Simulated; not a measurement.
Reactions of C$_{4}$H$_{9}$Cl (`CCCCCl`).

Calculated with an electronic-structure code (gas phase, PBE0-D4/def2-TZVP geometries, no zero-point term in ΔE). CCSD(T)/CBS adds triple-zeta CCSD(T) − MP2 to the extrapolated MP2 energy (def2 sets, frozen cores). This one scheme is used for every species. Functionals use def2-TZVPP. Elements past krypton have def2 core potentials. For Br, Ge, Te outer-core shells are correlated without core-valence functions, which leaves a few kJ/mol of doubt a bond. Scalar relativity is left out up to krypton. Each species was taken in one conformer, which may not be the lowest.

```
                                                      reaction  CCSD/CBS(def2) (eV)  HF/CBS(def2) (eV)  PBE-D4 (eV)  B2PLYP (eV)  CCSD(T)/CBS(def2) (eV)
                               `CCCCCl` + HBr → `CCCCBr` + HCl                -0.10              -0.05        -0.08        -0.09                   -0.11
`CCCCCl` + `[OH][GeH]([F])[F]` → `CC[O][GeH]([F])[F]` + `CCCl`                 0.52               0.37         0.48         0.46                    0.53
            `CCCCCl` + `[SiH3][TeH]` → `[SiH3][Te]CCl` + `CCC`                 0.18               0.30         0.14         0.17                    0.15
                              `CCCCCl` + HCl → `ClCCCCl` + CH₄                 0.14               0.11         0.08         0.09                    0.13
                               `CCCCCl` + H–F → `FCCCl` + `CC`                 0.52               0.21         0.42         0.37                    0.55
             `CCCCCl` + `OC1=C(F)C1` → `COC1=C(F)C1` + `CCCCl`                 0.47               0.36         0.42         0.40                    0.46
             `CCCCCl` + `C[SiH](N)N` → `CN[SiH](C)N` + `CCCCl`                 0.43               0.39         0.36         0.39                    0.42
                     `CCCCCl` + `CCCCBr` → `CCCCCCCBr` + `CCl`                 0.12               0.18         0.14         0.16                    0.11
                                 `CCCCCl` + H₂ → `CCl` + `CCC`                -0.56              -0.78        -0.50        -0.60                   -0.50
                                `CCCCCl` + H–F → `CCCCF` + HCl                 0.24               0.02         0.20         0.16                    0.27
```

Largest T1 diagnostic: 0.012, for `OC1=C(F)C1`.

Wall-clock times of runs on species here (2 to 23 atoms): PBE-D4/def2-TZVPP single point (24 runs), 0.1 to 17 s each on 2 to 4 threads, plus one NVIDIA H100 GPU for 3 of the runs; PBE0-D4/def2-TZVPP single point (24 runs), 0.05 to 17 s each on 2 to 4 threads, plus one NVIDIA H100 GPU for 3 of the runs; CCSD(T)/def2-TZVPP single point (24 runs), 0.1 s to 14 min each on 2 to 4 threads, plus one NVIDIA H100 GPU for 5 of the runs; PBE0-D4/def2-TZVP vibrational analysis (20 runs), 0.15 s to 3.5 min each on 2 to 4 threads, plus one NVIDIA H100 GPU for 2 of the runs. They ran on various AMD EPYC, Arm Neoverse and Intel Xeon processors (where recorded). Some hosts and some GPUs were shared, so the times are rough. The program was a development build.
